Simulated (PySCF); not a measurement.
# ²⁹Si chemical shifts

[PySCF 2.14: structure optimised with GFN2-xTB; shieldings: GIAO PBE0/pcSseg-1; single conformer; no relativistic terms; no solvent model; equivalent nuclei averaged]

Shieldings were converted by a linear fit to measured shifts: ²⁹Si: δ = 279.94 − 0.822σ (rms 8.9 ppm, 72 shifts, 25.8 ppm with the 6 outliers that the fit left out vs TMS, solution or neat liquid). Occasional misses reach two or three times the rms, and more in compound classes unlike the fitted ones.

Give the ²⁹Si shifts of `CN[SiH2]/N=C/C(F)(F)C(F)(F)F`, `C=C[SiH2][C@](C)(Cl)CCl`, `CCC1=C[SiH2]C=C[Si@@H]1C#N`, `N#C[C@@H]1CC[C@@H]1[SiH2]C#C[SiH3]`.

Answers


| compound | environment | δ (ppm) |
| --- | --- | --- |
| CN[SiH2]/N=C/C(F)(F)C(F)(F)F | silicon bonded to 2 N, 2 H | -34.5 |
| C=C[SiH2][C@](C)(Cl)CCl | silicon bonded to 2 C, 2 H | -31.7 |
| [CH3:1][CH2:2][C:3]1=[CH:4][SiH2:5][CH:6]=[CH:7][Si@@H:8]1[C:9]#[N:10] | Si5: silicon bonded to 2 C, 2 H, in a 6-membered ring | -65.1 |
| [CH3:1][CH2:2][C:3]1=[CH:4][SiH2:5][CH:6]=[CH:7][Si@@H:8]1[C:9]#[N:10] | Si8: silicon bonded to 3 C, H, in a 6-membered ring | -74.8 |
| [N:1]#[C:2][C@@H:3]1[CH2:4][CH2:5][C@@H:6]1[SiH2:7][C:8]#[C:9][SiH3:10] | Si7: silicon bonded to 2 C, 2 H | -61.1 |
| [N:1]#[C:2][C@@H:3]1[CH2:4][CH2:5][C@@H:6]1[SiH2:7][C:8]#[C:9][SiH3:10] | Si10: silicon bonded to C, 3 H | -88.8 |

Timing: 4 timed runs behind this (PBE0/pcSseg-1 NMR shielding; inputs of 18 to 21 atoms) took 36 to 86 s of wall time each, on one thread of Arm Neoverse V1 or Arm Neoverse V2 (where recorded). Some hosts were shared with other jobs, which can slow a run.
